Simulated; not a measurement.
PBE against CCSD(T) for [ZnF]+. Each level is taken at its own relaxed geometries (where no basis is named, def2-TZVP; correlated levels with the program's default frozen cores; DFT functionals carry a dispersion term only where D3 is named; B3LYP without a tag has the VWN-RPA local term).

The structure compared is the lowest at CCSD(T) among those that both levels reach and that pass the checks made (modes over 15 cm⁻¹, clear bonding, no singlet with degenerate open orbitals and, where defined, T1 under 0.022 for singlets or 0.03 for open shells and <S²> within 0.1 of the pure value). Its geometry at PBE:

```xyz
2

Zn    -0.4130    -0.4112    -0.6404
F      0.4130     0.4112     0.6404
```
Charge +1, spin multiplicity 1.

```json
[
 {"quantity": "mean F–Zn bond of the singlet (Å)", "B3LYP/6-31G*": "1.689", "PBE": "1.732", "r2SCAN": "1.712", "B3LYP (VWN5)": "1.725", "PBE0": "1.714", "MP2/6-31G*": "1.690", "CCSD(T)": "(withheld)"},
 {"quantity": "highest mode of the singlet (cm⁻¹)", "B3LYP/6-31G*": "766", "PBE": "673", "r2SCAN": "716", "B3LYP (VWN5)": "696", "PBE0": "716", "MP2/6-31G*": "772", "CCSD(T)": "(withheld)"}
]
```

Problem. Estimate the withheld CCSD(T) values from the levels shown.

Solution. 
- mean F–Zn bond of the singlet (Å), CCSD(T): 1.717
- highest mode of the singlet (cm⁻¹), CCSD(T): 712

PBE − CCSD(T): mean F–Zn bond of the singlet (Å) +0.014; highest mode of the singlet (cm⁻¹) -40.

Singlets are restricted at MP2/6-31G*. Singlets are unrestricted at B3LYP/6-31G*, PBE, r2SCAN, B3LYP (VWN5), PBE0, CCSD(T). CCSD(T) started from a stationary point reached with PBE0/def2-TZVP. Multiplicity 3 is left out (a loose contact at CCSD(T)). 

CCSD(T) is a level with limits of its own, so these are differences from it and not errors. Atoms up to krypton are treated without relativity. Differences are taken before rounding.
Like structures have the same bonds, angles within 12° and torsions within 30°; open shells and d-metal species must also agree within 0.045 Å and 12 % in the top mode, and such a diatomic may not be both longer by over 0.015 Å and stiffer by over 3 % at one level, to screen out the grossest mismatches of electronic state.
MP2/6-31G*, CCSD(T): Frozen core orbitals: 6, fewer than the noble-gas cores hold.
Bonds are judged by distance (1.2 times the sum of covalent radii, 1.32 for bridging hydrogen, 1.5 where pieces are held stiffly; atoms across a flat four-ring of two O, N, S or halogen bridges, and doubly bridged s-block atoms, are not joined).
